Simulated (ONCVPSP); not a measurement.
# Pseudopotential generation for tellurium: ONCV, Wu-Cohen, fully relativistic.

```
Element                 : Te (Z = 52)
Generator               : ONCVPSP 4.0.1
Type                    : optimised norm-conserving Vanderbilt (ONCV)
Functional              : Wu-Cohen
Relativity              : fully relativistic
Frozen core             : [Kr] 4d10
Valence charge          : 6
Reference configuration : 5s2 5p3.5 (charge +0.5)
Partial waves           : 5s: rc 1.70 bohr, ncon 4, nbas 8, qcut 4.9 1/bohr, 2 projectors, debl 3.4 Ha; 5p: rc 1.70 bohr, ncon 4, nbas 8, qcut 5.2 1/bohr, 3 projectors, debl 2.4 Ha; d scattering state at 0.28 Ha: rc 1.45 bohr, ncon 3, nbas 6, qcut 5.6 1/bohr, 2 projectors, debl 3.9 Ha
Local potential         : polynomial inside 0.95 bohr (lpopt 5, dvloc0 0 Ha)
Core correction         : none
```

Open shells are filled in proportion to 2j + 1.

Is a potential produced?

No. ONCVPSP 4.0.1 stopped with "ERROR pspot: first pseudo wave function has node, program will stop": the optimised pseudo-wave of the first projector has a node, so the radial equation cannot be inverted for a potential. It happened in the s channel.

The ONCVPSP run behind this lasted 0.5 s of wall time on one thread (processor not recorded).
